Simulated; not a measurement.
All-electron atom: Ti+ in [Ar] 3d2 4s1.

Calculated with a radial shooting solver on a logarithmic mesh with Libxc functionals: scalar-relativistic Kohn-Sham, LDA (Slater exchange, Perdew-Wang correlation), spin-unpolarised, spherical densities, point nucleus.

Energy parts (eV):
| part | energy |
|---|---|
| total | -23169.079 |
| kinetic | 23351.324 |
| electron-nucleus | -54984.705 |
| Hartree | 9549.180 |
| exchange-correlation | -1084.878 |

Orbitals (lengths in bohr, moments of r in powers of bohr; <r^-3> diverges for s and p1/2):
| orbital | occ. | eigenvalue (eV) | <r^-3> | <r> | <r^2> |
|---|---|---|---|---|---|
| 1s | 2 | -4863.528 | - | 0.06973 | 0.006538 |
| 2s | 2 | -542.7910 | - | 0.3259 | 0.1256 |
| 2p | 6 | -451.3098 | 264.2 | 0.2903 | 0.1040 |
| 3s | 2 | -69.6342 | - | 1.009 | 1.176 |
| 3p | 6 | -46.1565 | 30.69 | 1.087 | 1.395 |
| 3d | 2 | -11.6415 | 2.039 | 1.518 | 3.023 |
| 4s | 1 | -10.5938 | - | 3.158 | 11.34 |

The highest occupied level is 4s at -10.594 eV. Summed over all electrons, <r^2> = 28.99 bohr^2, which gives a Langevin (diamagnetic) susceptibility term of -23 x 10^-6 cm^3/mol. For comparison, the ionisation energy in NIST's Atomic Spectra Database is 13.576 eV (measured). In exact Kohn-Sham theory the highest level is minus the ionisation energy, but local and semilocal functionals leave it too shallow, through self-interaction and a potential that decays too fast; potentials with the right tail come closer. The density falls to 0.001 e/bohr^3 at r = 4.18 bohr.

Beside tabulated values, note that spin-unpolarised runs miss the spin-polarisation part of the exchange energy of open shells.

Time and hardware: the run behind this needed 0.09 s of wall time on one thread (processor not recorded).
